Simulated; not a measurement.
Consider the substitution at a C–B bond: `OBCF` + `[OH][AlH][OH]` → `[OH][AlH][O]CF` + `BO`.

Gas-phase electronic energies from the program, PBE0-D4/def2-TZVP geometries. CCSD(T)/CBS is the MP2 limit (def2-TZVPP, def2-QZVPP) plus CCSD(T) − MP2 in def2-TZVPP, frozen cores. This one scheme is used for every species. DFT in def2-TZVPP. HSE06 is defined as in plane-wave codes. Each species was taken in one conformer, which may not be the lowest.

```json
{"level": "revPBE-D4", "ΔE (kJ/mol)": "37.5", "difference from CCSD(T)/CBS": "-3.9"}
{"level": "BLYP-D4", "ΔE (kJ/mol)": "34.5", "difference from CCSD(T)/CBS": "-6.9"}
{"level": "PBE0-D4", "ΔE (kJ/mol)": "39.0", "difference from CCSD(T)/CBS": "-2.4"}
{"level": "BHLYP-D4", "ΔE (kJ/mol)": "33.5", "difference from CCSD(T)/CBS": "-7.9"}
{"level": "CAM-B3LYP-D4", "ΔE (kJ/mol)": "34.7", "difference from CCSD(T)/CBS": "-6.7"}
{"level": "r2SCANh", "ΔE (kJ/mol)": "37.8", "difference from CCSD(T)/CBS": "-3.6"}
{"level": "HSE06", "ΔE (kJ/mol)": "40.2", "difference from CCSD(T)/CBS": "-1.2"}
{"level": "LC-ωPBE", "ΔE (kJ/mol)": "40.8", "difference from CCSD(T)/CBS": "-0.6"}
{"level": "MP2/def2-TZVPP", "ΔE (kJ/mol)": "39.5", "difference from CCSD(T)/CBS": "-1.9"}
{"level": "HF/def2-QZVPP", "ΔE (kJ/mol)": "28.5", "difference from CCSD(T)/CBS": "-12.9"}
{"level": "CCSD(T)/CBS", "ΔE (kJ/mol)": "41.4", "difference from CCSD(T)/CBS": "0"}
```

Largest T1 diagnostic among the species: 0.014.

At CCSD(T), def2-SVP lies −24.4 kJ/mol from the extrapolated value and def2-TZVPP −5.2 kJ/mol. In def2-TZVPP, CCSD(T) changes the Hartree–Fock value by +7.9 kJ/mol (the triples alone add −0.8 kJ/mol) and MP2 changes it by +11.1 kJ/mol.

CCSD(T)/CBS has its own doubt, a few kJ/mol and more with outer-core shells, so smaller differences from it don't rank the levels.

Wall-clock times of runs on species here (5 to 9 atoms): revPBE-D4/def2-TZVPP single point (4 runs), 0.35 to 2.4 s each; PBE-D4/def2-TZVPP single point (4 runs), 0.45 to 2.9 s each; PBE0-D4/def2-TZVP relaxation (4 runs), 2.6 to 45 s each; PBE0-D4/def2-TZVP vibrational analysis (4 runs), 11 s to 2.4 min each. They ran on 2 to 4 threads of various Arm Neoverse and Intel Xeon processors (where recorded). Some hosts were shared, so the times are rough. The program was a development build.
